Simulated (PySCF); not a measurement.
Al(H)3(OMe2) (C2H9AlO), SMILES O(C)C.[AlH3] (of its parts, which are bonded in the computed structure), neutral, multiplicity 1.

Coordinates come from a B3LYP-D3(BJ)/def2-SVP optimisation. The structure was generated by enumeration; whether it is a known compound was not checked.

The numbers are results of B3LYP/def2-TZVP (PySCF), not measurements.

The molecule is in vacuum.

- total energy: -399.35948 hartree
- point group: Cs
- highest occupied level: -7.18 eV
- lowest empty level: -0.08 eV
- orbital gap: 7.10 eV
- dipole moment: 5.13 D
- quadrupole, principal values (traceless, Buckingham form, about the centre of nuclear charge): -3.69, 0.74, 2.95 D·Å
- mean static polarisability: 60.9 bohr³ (9.03 Å³)
- polarisability, principal values: 56.4, 62.5, 63.9 bohr³
